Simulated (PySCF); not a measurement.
Which level of theory gave which numbers?

Compound: C2H3BN2.
Atom-mapped SMILES: `[CH:1]#[N+:2][BH2-:3][C:4]#[N:5]` (hydrogens: H6 on C1; H7, H8 on B3)

The closed-shell ground state was solved 4 times with PySCF (density fitting, gas phase), always with PBE0, in these basis sets: 6-31G, STO-3G, aug-cc-pVDZ and cc-pVDZ. Isolated species at its PBE0-D3(BJ)/def2-SVP geometry, gas phase.

| row | total energy (Eh) | HOMO (eV) | LUMO (eV) | dipole (D) |
| --- | --- | --- | --- | --- |
| P | -212.0788 | -8.02 | -1.68 | 8.18 |
| Q | -212.0899 | -8.23 | -2.01 | 8.40 |
| R | -209.3736 | -6.28 | 0.43 | 7.62 |
| S | -211.9972 | -8.07 | -1.65 | 8.41 |

Problem. Which basis belongs to which row?

Solution. P = cc-pVDZ, Q = aug-cc-pVDZ, R = STO-3G, S = 6-31G. From the lowest total energy up: aug-cc-pVDZ (142 functions) 0 eV; cc-pVDZ (85 functions) +0.30 eV; 6-31G (51 functions) +2.52 eV; STO-3G (28 functions) +73.91 eV.

Timing: 4 timed runs behind this (inputs of 8 atoms) needed 1.8 to 10 s of wall time each, on one thread of Arm Neoverse V1 or Arm Neoverse V2. The hosts were shared, so the times are rough.
